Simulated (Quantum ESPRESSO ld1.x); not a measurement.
All-electron atom: Cf79+ in [Ar] 3d1. All-electron calculation, Dirac Kohn-Sham, PBE, spin-unpolarised, spherical densities, point nucleus; open shells are shared between the two j in proportion to 2j + 1. Program: ld1.x of Quantum ESPRESSO 7.5.

Radial electron density D(r) = 4 pi r^2 rho(r):

r (bohr)   D(r) (e/bohr)
0.0005121          14.32
0.0005682          16.37
0.0006356          18.89
0.0007052          21.55
0.0007888          24.78
0.0008753          28.16
0.0009712          31.95
0.001086           36.52
0.001205           41.24
0.001348           46.87
0.001496           52.63
0.001673           59.41
0.001857           66.24
0.00206            73.57
0.002304           81.97
0.002557           90.16
0.00286            99.30
0.003173           107.9
0.003521           116.6
0.003938           125.6
0.00437            133.5
0.004888           141.2
0.005424           147.3
0.006018           152.1
0.006731           155.6
0.007469           157.0
0.008354           156.6
0.00927            154.5
0.01037            150.8
0.01151            146.3
0.01277            141.7
0.01428            137.4
0.01584            134.9
0.01772            134.9
0.01966            137.7
0.02182            143.5
0.0244             152.4
0.02708            161.8
0.03029            171.0
0.03361            176.4
0.03759            176.6
0.04171            170.1
0.04628            157.1
0.05177            137.5
0.05744            117.3
0.06425            97.45
0.07129            84.47
0.07911            78.57
0.08848            79.53
0.09818            84.15
0.1098             88.24
0.1218             87.13
0.1352             79.34
0.1512             64.38
0.1678             47.42
0.1877             29.93
0.2083             17.11
0.2329             8.028
0.2585             3.402
0.2868             1.223
0.3208            0.3315
0.3559           0.08018
0.3981           0.01358
0.4418          0.002028

D(r) has 3 maxima, at r = 0.00771, 0.0358, 0.113 bohr, and minima at 0.0168, 0.0823 bohr, inside which lie 2.13, 10.69 electrons.

The calculation behind this took 1.2 s (wall time) on one thread (processor not recorded).
